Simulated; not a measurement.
CH$_{6}$FGeNSi (`N[Si]1(F)[CH2][GeH2]1`). Total charge 0; spin multiplicity 1.

Cartesian coordinates in Å:
```
N -0.6435 1.7768 -0.6858
Si 0.3393 0.4008 -0.6251
F 1.5949 0.4314 -1.6169
C 0.6868 -0.2962 1.0389
Ge -0.5178 -1.6135 0.0086
H -0.3950 2.6178 -0.1892
H -1.2487 1.9624 -1.4680
H 1.6755 -0.7059 1.2349
H 0.2479 0.1575 1.9240
H -1.9150 -1.7743 0.6148
H 0.1758 -2.9567 -0.2363
```

Question: List the harmonic frequencies (cm⁻¹, unscaled) at PBE0-D4/def2-TZVP. (An estimate is asked.)

Answer: The calculation gave: 105, 155, 207, 236, 267, 343, 390, 406, 442, 457, 563, 677, 733, 823, 836, 853, 862, 921, 955, 1363, 1574, 2157, 2175, 3121, 3203, 3602, 3701.

Question: Is this a minimum?

Answer: Yes, all 27 modes are real.

Question: Give the ideal-gas thermochemistry at 298.15 K and 1 bar (rigid rotor, harmonic oscillator; point group C1, symmetry number 1).

Answer: Zero-point energy 186.2 kJ/mol; H(298) − E = 209.7 kJ/mol; entropy 364.8 J/(mol·K), of which translation 171.5, rotation 116.6, vibration 76.6; G(298) − E = 100.9 kJ/mol.

Question: And at 400, 500, 600, 800 and 1000 K?

Answer: 
```json
{"T (K)": "400", "H − E (kJ/mol)": "223.9", "S (J/mol/K)": "405.6", "G − E (kJ/mol)": "61.7"}
{"T (K)": "500", "H − E (kJ/mol)": "239.7", "S (J/mol/K)": "440.8", "G − E (kJ/mol)": "19.3"}
{"T (K)": "600", "H − E (kJ/mol)": "256.9", "S (J/mol/K)": "472.1", "G − E (kJ/mol)": "-26.4"}
{"T (K)": "800", "H − E (kJ/mol)": "294.2", "S (J/mol/K)": "525.7", "G − E (kJ/mol)": "-126.3"}
{"T (K)": "1000", "H − E (kJ/mol)": "334.5", "S (J/mol/K)": "570.6", "G − E (kJ/mol)": "-236.1"}
```

Wall-clock times of runs on this molecule (11 atoms): PBE0-D4/def2-TZVP relaxation, 54 s; PBE0-D4/def2-TZVP vibrational analysis, 3.7 min. They ran on 4 threads of Arm Neoverse V1. The hosts were shared with other jobs. The program was a development build.
